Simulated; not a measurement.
Species: Ti VI. Configuration: [Ne] 3s2 3p5. Method: Dirac Kohn-Sham, exchange-only PBE, spin-unpolarised, spherical densities, finite nucleus; open shells fill j = l - 1/2 first; Fermi nuclear charge, rms radius 3.5921 fm; computed with a radial shooting solver on a logarithmic mesh with Libxc functionals.

Normalised radial functions P(r) = r R(r) (large component), r in bohr:

r,1s1/2,3s1/2,3p1/2
0.008171,1.4098,0.1632,0.0090
0.01031,1.6914,0.1952,0.0137
0.013,2.0047,0.2302,0.0207
0.01639,2.3398,0.2666,0.0312
0.0205,2.6673,0.3002,0.0461
0.02586,2.9833,0.3288,0.0684
0.03261,3.2375,0.3440,0.1001
0.04113,3.3827,0.3367,0.1439
0.05186,3.3705,0.2957,0.2023
0.06541,3.1643,0.2105,0.2763
0.08249,2.7576,0.0746,0.3635
0.104,2.1895,-0.1081,0.4555
0.1312,1.5479,-0.3161,0.5356
0.1641,0.9656,-0.4998,0.5762
0.207,0.4963,-0.6095,0.5463
0.261,0.2038,-0.5684,0.4097
0.3292,0.0633,-0.3319,0.1496
0.4151,0.0138,0.0821,-0.2139
0.5236,0.0020,0.5727,-0.6125
0.6603,0.0002,0.9800,-0.9410
0.8327,0.0000,1.1521,-1.0921
1.05,0.0000,1.0352,-1.0137
1.314,0.0000,0.7348,-0.7676
1.657,0.0000,0.3967,-0.4581
2.089,0.0000,0.1582,-0.2094
2.635,0.0000,0.0434,-0.0685
3.323,0.0000,0.0075,-0.0147

1s1/2: eigenvalue -4949.1 eV, 0 radial nodes, <r> = 0.0696 bohr, 90 % of the charge inside 0.124 bohr. 3s1/2: eigenvalue -133.73 eV, 2 radial nodes at r = 0.0913, 0.399 bohr, <r> = 0.956 bohr, 90 % of the charge inside 1.41 bohr. 3p1/2: eigenvalue -109.42 eV, 1 radial node at r = 0.364 bohr, <r> = 0.993 bohr, 90 % of the charge inside 1.50 bohr.

The run behind this took 0.06 s of wall time on one thread (processor not recorded).
